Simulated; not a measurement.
Results of a calculation; reference values are marked as such.
Md+, configuration [Hg] 5f13 6p5 7s2 (not the ground configuration).

Code: a radial shooting solver on a logarithmic mesh with Libxc functionals. Model: Dirac Kohn-Sham, PBE, spin-unpolarised, spherical densities, finite nucleus; open shells fill j = l - 1/2 first; Fermi nuclear charge, rms radius 5.89 fm (estimated from 0.836 A^(1/3) + 0.57 fm).

Energy parts (eV):
part                       energy
total                  -974444.77
kinetic                1263223.55
electron-nucleus      -2579827.55
Hartree                 357714.18
exchange-correlation    -15554.95

Orbitals (lengths in bohr, moments of r in powers of bohr; r(90%) holds 90 % of the orbital's charge):
orbital  occ.  eigenvalue (eV)       <r^4>  r(90%)  small-component weight
1s1/2       2        -145774.9   1.174e-07  0.0221                1.59e-01
2s1/2       2        -28250.68  0.00001510  0.0777                3.82e-02
2p1/2       2        -27377.62   8.324e-06  0.0666                3.85e-02
2p3/2       4        -21219.28  0.00001881  0.0819                3.12e-02
3s1/2       2        -7342.154   0.0005366   0.189                1.33e-02
3p1/2       2        -6931.910   0.0004450   0.181                1.33e-02
3p3/2       4        -5478.696   0.0008031   0.209                1.11e-02
3d3/2       4        -4832.975   0.0004956   0.186                1.10e-02
3d5/2       6        -4555.951   0.0005824   0.194                1.05e-02
4s1/2       2        -1973.340     0.01041   0.393                5.00e-03
4p1/2       2        -1780.885     0.01031   0.393                4.91e-03
4p3/2       4        -1384.651     0.01736   0.448                4.07e-03
4d3/2       4        -1081.027     0.01725   0.449                3.85e-03
4d5/2       6        -1011.087     0.01976   0.464                3.66e-03
4f5/2       6        -610.9588     0.01815   0.456                3.31e-03
4f7/2       8        -591.4155     0.01936   0.463                3.23e-03
5s1/2       2        -461.8318      0.1682   0.785                1.75e-03
5p1/2       2        -381.6276      0.1930   0.814                1.65e-03
5p3/2       4        -278.2541      0.3303   0.930                1.32e-03
5d3/2       4        -160.9222      0.5051    1.04                1.10e-03
5d5/2       6        -145.7067      0.5912    1.08                1.03e-03
6s1/2       2         -72.3259       4.103    1.75                4.22e-04
6p1/2       2         -48.2722       6.566    1.97                3.39e-04
6p3/2       3         -32.2864       14.08    2.38                2.32e-04
5f5/2       6         -17.3777       4.003    1.68                5.59e-04
5f7/2       7         -15.2032       4.869    1.75                5.27e-04
7s1/2       2         -11.1140       218.5    4.75                5.52e-05
6d3/2       0          -8.6179       119.0    4.08                8.54e-05
6d5/2       0          -7.8124       155.3    4.37                7.33e-05
7p1/2       0          -7.0461       514.7    5.90                3.55e-05
7p3/2       0          -5.6085       954.2    6.88                2.70e-05

The highest occupied level is 7s1/2 at -11.114 eV. The electron density at the nucleus is 1.328e+07 e/bohr^3. Summed over all electrons, <r^2> = 72.36 bohr^2, which gives a Langevin (diamagnetic) susceptibility term of -57.3 x 10^-6 cm^3/mol. The density falls to 0.001 e/bohr^3 at r = 4.65 bohr.

Timing: the run behind this took 0.24 s (wall time) on one thread (processor not recorded).
